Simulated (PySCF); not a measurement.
Geometry (Å), X unknown:
```
atom      x      y      z
  X1  -0.01   0.00   0.00
  C2   0.01  -0.01   2.16
  C3   0.03  -0.02   3.39
  H4   0.05  -0.02   4.46
  C5   2.02  -0.01  -0.73
  C6   3.18  -0.01  -1.13
  H7   4.19  -0.02  -1.49
  C8  -1.02   1.77  -0.71
  C9  -1.59   2.78  -1.11
 H10  -2.08   3.66  -1.46
 C11  -1.03  -1.77  -0.72
 C12  -1.60  -2.77  -1.14
 H13  -2.10  -3.65  -1.50
```

Total charge -1, multiplicity 1, PBE0-D3(BJ)/def2-SVP geometry.

GIAO shieldings of the other atoms, PBE0, x2c-TZVPall-2c with free s on X and pcSseg-1 elsewhere, two-component X2C with screened spin–orbit coupling, gas phase (PySCF).

| atoms | spin-free (ppm) | with spin–orbit (ppm) |
| --- | --- | --- |
| C2/C5/C8/C11 | 76.5 | 72.9 |
| C3/C6/C9/C12 | 94.0 | 93.4 |
| H4/H7/H10/H13 | 30.25 | 30.29 |

The difference holds spin–orbit coupling.

**Question.** What is X, and roughly what is its own shielding with spin–orbit coupling?

**Answer.** X is indium (In); σ = 3973 ppm at X1. The compound is `C#[C][In-]([C]#C)([C]#C)[C]#C`, [C₈H₄In]-.

Of two timed runs behind this (inputs of 13 atoms), the shorter needed 95 s of wall time and the longer 4.7 min, on one thread of Arm Neoverse V1. The hosts were shared with other jobs.
